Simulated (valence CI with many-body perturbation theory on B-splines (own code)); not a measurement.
## Og36+: electric-dipole lines

Level of theory: valence CI with perturbative core correlation (CI+MBPT): four valence electrons over a frozen Dirac-Fock core [Xe] 4f14 5d10, radial functions for each j: 8 s, 8 p, 9 d, 9 f, 6 g, 3 h, 2 i, with the one-electron correlation potential Σ1, the two-electron term Σ2, the three-electron term Σ3, Breit, model QED; selected CI, second order for the rest (own B-spline code, finite nucleus).

The last digits are not significant, and no measured levels were compared; by estimate large intervals hold to a few tenths of a per cent, small ones and those within an open d or f shell to about a per cent. Core correlation moves these levels by up to 15000 cm⁻¹, and in measured spectra 5 to 20 % of such shifts remained as error; rates that hang on mixing are uncertain with them. The start configuration was taken from a lighter ion of the sequence.

Lines 101 to 122 of 122 in falling wavelength, among levels below 284990 cm⁻¹, chosen from the strongest by gf and those to the six lowest levels. Wavelengths and rates use the calculated energies. Electric multipoles are in the length gauge, E1 and E2 with the static RPA response of the core. Weak lines are less certain than strong ones. Lines between different terms over intervals too small for the method are left out, as are lines whose strength nearly cancels. The highest levels of a list are the least certain.

Levels are named by their leading jj configuration (3d3/2^4 stands for four electrons in 3d with j = 3/2), which in mixed levels can hold well under half, so a name can repeat and another be missing. Letters in brackets count levels of one name in rising energy.

| λ vac (nm) | Upper | Lower | A (s⁻¹) | S (a.u.) |
| --- | --- | --- | --- | --- |
| 81.23 | (5f5/2^3 6s) J=3 | (5f5/2^3 5f7/2) J=3 [b] | 4.72e+02 | 8.74e-07 |
| 79.50 | (5f5/2^3 6s) J=2 [b] | (5f5/2^3 5f7/2) J=1 [a] | 1.57e+04 | 1.94e-05 |
| 79.49 | (5f5/2^3 6s) J=3 | (5f5/2^3 5f7/2) J=2 [a] | 2.36e+03 | 4.09e-06 |
| 78.92 | (5f5/2^3 6s) J=3 | (5f5/2^3 5f7/2) J=3 [a] | 5.49e+03 | 9.32e-06 |
| 74.85 | (5f5/2^2 5f7/2 6s) J=5 | (5f5/2^3 5f7/2) J=4 [b] | 2.38e+03 | 5.42e-06 |
| 73.05 | (5f5/2^3 6s) J=1 | (5f5/2^4) J=0 | 5.28e+03 | 3.05e-06 |
| 72.00 | (5f5/2^3 6s) J=3 | (5f5/2^3 5f7/2) J=4 [a] | 8.14e+02 | 1.05e-06 |
| 68.96 | (5f5/2^2 5f7/2 6s) J=6 | (5f5/2^3 5f7/2) J=5 [b] | 7.16e+03 | 1.51e-05 |
| 68.48 | (5f5/2^2 5f7/2 6s) J=5 | (5f5/2^3 5f7/2) J=5 [b] | 8.67e+03 | 1.51e-05 |
| 60.93 | (5f5/2^2 5f7/2 6s) J=6 | (5f5/2^3 5f7/2) J=7 | 4.17e+03 | 6.05e-06 |
| 59.10 | (5f5/2^2 5f7/2 6s) J=5 | (5f5/2^3 5f7/2) J=6 [a] | 1.93e+04 | 2.16e-05 |
| 56.92 | (5f5/2^3 6s) J=4 | (5f5/2^4) J=4 | 4.85e+04 | 3.98e-05 |
| 56.00 | (5f5/2^2 5f7/2 6s) J=5 | (5f5/2^3 5f7/2) J=4 [a] | 4.38e+03 | 4.18e-06 |
| 53.39 | (5f5/2^3 6s) J=1 | (5f5/2^4) J=2 | 1.14e+06 | 2.56e-04 |
| 52.67 | (5f5/2^3 6s) J=5 | (5f5/2^4) J=4 | 1.23e+04 | 9.76e-06 |
| 52.42 | (5f5/2^2 5f7/2 6s) J=6 | (5f5/2^3 5f7/2) J=5 [a] | 4.82e+01 | 4.45e-08 |
| 52.14 | (5f5/2^2 5f7/2 6s) J=5 | (5f5/2^3 5f7/2) J=5 [a] | 1.47e+03 | 1.13e-06 |
| 51.78 | (5f5/2^3 6s) J=2 [a] | (5f5/2^4) J=2 | 9.09e+05 | 3.11e-04 |
| 48.39 | (5f5/2^3 6s) J=2 [b] | (5f5/2^4) J=2 | 5.78e+04 | 1.62e-05 |
| 46.44 | (5f5/2^3 6s) J=3 | (5f5/2^4) J=2 | 3.97e+05 | 1.37e-04 |
| 42.08 | (5f5/2^3 6s) J=3 | (5f5/2^4) J=4 | 1.28e+02 | 3.29e-08 |
| 36.06 | (5f5/2^2 5f7/2 6s) J=5 | (5f5/2^4) J=4 | 1.57e+04 | 4.01e-06 |

The calculation behind this needed 7 min of wall time on one thread of Arm Neoverse V1. The host was shared, so the time is rough.
